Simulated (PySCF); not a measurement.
A series of related molecules.

All values: PBE0/pcSseg-1 (PySCF) at GFN2-xTB geometries, gas phase, one conformer each.

(1) Rank by the highest Hirshfeld charge on any atom, highest value first.
A. `CO[Si@@H]1[C@@H]([SiH3])[SiH2]N1C`
B. `C#CC1([SiH3])[SiH2]N(C)[SiH2]1`
C. `CN1[SiH2]C([SiH3])[SiH2]1`
D. `CN1[SiH2][SiH]([SiH3])[SiH2]1`

(2) Rank by the lowest IAO charge on any atom, highest value first.
A. `CO[Si@@H]1[C@@H]([SiH3])[SiH2]N1C`
B. `CN1[SiH2]N[C@H]([SiH3])[SiH2]1`
C. `C#CC1([SiH3])[SiH2]N(C)[SiH2]1`
D. `C1([SiH2]N([SiH2]1)C)[SiH3]`
E. `CN1[SiH2][SiH]([SiH3])[SiH2]1`

(3) Rank by HOMO–LUMO gap, lowest first.
A. `CN1[SiH2][SiH]([SiH3])[SiH2]1`
B. `CN1[SiH2]C([SiH3])[SiH2]1`
C. `CN1[SiH2]N[C@H]([SiH3])[SiH2]1`

Answers

(1) A (+0.427 e), B (+0.384 e), C (+0.372 e), D (+0.275 e).

(2) E (-0.748 e), C (-0.764 e), B (-0.781 e), D (-0.934 e), A (-0.965 e).

(3) A (5.87 eV), B (6.25 eV), C (6.72 eV).

All values together:

| SMILES | change | formula | μ (D) | HOMO (eV) | LUMO (eV) | lowest IAO charge (e) | highest IAO charge (e) | lowest Hirshfeld charge (e) | highest Hirshfeld charge (e) |
| --- | --- | --- | --- | --- | --- | --- | --- | --- | --- |
| CN1[SiH2]C([SiH3])[SiH2]1 | parent | C2H11NSi3 | 1.02 | -6.76 | -0.50 | -0.934 (C) | +0.891 (Si) | -0.283 (C) | +0.372 (Si) |
| CN1[SiH2][SiH]([SiH3])[SiH2]1 | C replaced by Si | CH11NSi4 | 0.49 | -6.79 | -0.92 | -0.748 (N) | +0.618 (Si) | -0.257 (N) | +0.275 (Si) |
| CN1[SiH2]N[C@H]([SiH3])[SiH2]1 | NH inserted into a Si-C bond | C2H12N2Si3 | 0.21 | -6.39 | 0.33 | -0.781 (N) | +1.020 (Si) | -0.263 (N) | +0.393 (Si) |
| C#CC1([SiH3])[SiH2]N(C)[SiH2]1 | H on C replaced by ethynyl | C4H11NSi3 | 1.60 | -6.95 | -0.71 | -0.764 (N) | +0.911 (Si) | -0.260 (N) | +0.384 (Si) |
| CO[Si@@H]1[C@@H]([SiH3])[SiH2]N1C | H on Si replaced by OCH3 | C3H13NOSi3 | 1.27 | -6.82 | -0.08 | -0.965 (C) | +1.216 (Si) | -0.290 (C) | +0.427 (Si) |

Conformers: `[CH3:1][N:2]1[SiH2:3][NH:4][C@H:5]([SiH3:6])[SiH2:7]1` with C1–N2–Si3–N4 176°, N2–Si3–N4–C5 17°, Si3–N4–C5–Si6 105°, N4–C5–Si7–N2 13°; `[CH:1]#[C:2][C:3]1([SiH3:4])[SiH2:5][N:6]([CH3:7])[SiH2:8]1` with C2–C3–Si5–N6 122°, C3–Si5–N6–C7 179°, Si5–N6–Si8–C3 7°, C2–C3–Si8–N6 -122°; `[CH3:1][O:2][Si@@H:3]1[C@@H:4]([SiH3:5])[SiH2:6][N:7]1[CH3:8]` with C1–O2–Si3–C4 -88°.

Problem. Give the shifts from the parent, `CN1[SiH2]C([SiH3])[SiH2]1`.

Solution. 
| SMILES | change in μ (D) | change in HOMO (eV) | change in LUMO (eV) |
| --- | --- | --- | --- |
| CN1[SiH2][SiH]([SiH3])[SiH2]1 | -0.53 | -0.03 | -0.42 |
| CN1[SiH2]N[C@H]([SiH3])[SiH2]1 | -0.81 | +0.37 | +0.83 |
| C#CC1([SiH3])[SiH2]N(C)[SiH2]1 | +0.58 | -0.19 | -0.21 |
| CO[Si@@H]1[C@@H]([SiH3])[SiH2]N1C | +0.25 | -0.06 | +0.42 |

Run times: 5 timed runs behind this (PBE0/pcSseg-1 NMR shielding; inputs of 17 to 21 atoms) needed 41 to 93 s of wall time each (median 47 s), on one thread of various Arm Neoverse and Intel Xeon processors. The hosts were shared, so the times are rough.
